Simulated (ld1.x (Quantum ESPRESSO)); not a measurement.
**Logarithmic derivatives: Sc, ultrasoft**

* Element: scandium (Sc)
* Generator: ld1.x (Quantum ESPRESSO) 7.5
* Type: ultrasoft
* Functional: LDA (PZ)
* Relativity: scalar-relativistic
* Frozen core: [Ne]
* Valence charge: 11
* Reference configuration: 3s2 3p6 3d1 4s2 4p0
* Partial waves: 3s (bound): rcut 1.70, rcutus 1.90 bohr; 4s (bound): rcut 1.70, rcutus 1.90 bohr; 3p (bound): rcut 1.65, rcutus 1.95 bohr; 4p (bound, empty): rcut 1.65, rcutus 1.95 bohr; 3d (bound): rcut 1.65, rcutus 2.15 bohr; 3d channel at 0.3 Ry: rcut 1.65, rcutus 2.15 bohr; 4f channel at 0.25 Ry: rcut 1.30, rcutus 1.75 bohr
* Local potential: all-electron potential smoothed inside 1.75 bohr (lloc = -1)
* Core correction: none
* Augmentation charge: PSQ, inside the norm-conserving radii

The phase is arctan(r·u′/u) with u = r·R(r), unwrapped; energies in Ry, scanned from -6 to 5 Ry. A pole is an energy at which the radial function vanishes at the test radius. The pseudo phase is shifted by a multiple of π to meet the all-electron one at the reference energy, and phase errors are pseudo minus all-electron; the curves can meet again beyond the range given. Levels narrower than the energy grid can be missing from the lists of poles.

Question: For each channel, where are the poles, and over which energies does the pseudopotential scatter like the atom?

Answer:

```tsv
channel	radius (bohr)	reference energy (Ry)	poles, all-electron	poles, pseudo	unbroken range about the reference energy with phases within 0.05 rad	phase error 1 Ry above the reference energy (rad)
s	2.34	-0.32	-3.91, 4.22	-3.91, 4.35	the whole range	+0.003
p	2.34	-0.11	-2.26	-2.26, 3.52	below 1.1	-0.023
d	2.34	-0.25	0.31	0.31	below 2.8	+0.000
f	2.34	0.25	none	none	the whole range	+0.000
```

Phases in the f channel:

```
E (Ry)  all-electron  pseudo
 -6.00         1.412   1.412
 -5.48         1.407   1.407
 -4.96         1.400   1.400
 -4.44         1.393   1.393
 -3.92         1.384   1.384
 -3.40         1.375   1.375
 -2.88         1.363   1.363
 -2.36         1.350   1.350
 -1.84         1.334   1.334
 -1.32         1.314   1.314
 -0.80         1.288   1.288
 -0.28         1.254   1.254
  0.24         1.206   1.206
  0.76         1.133   1.133
  1.28         1.008   1.008
  1.80         0.754   0.755
  2.32         0.155   0.162
  2.84        -0.701  -0.691
  3.36        -1.148  -1.140
  3.88        -1.346  -1.339
  4.40        -1.454  -1.447
  4.92        -1.525  -1.517
```

Timing: the calculation behind this took 2.2 s on one thread (processor not recorded).
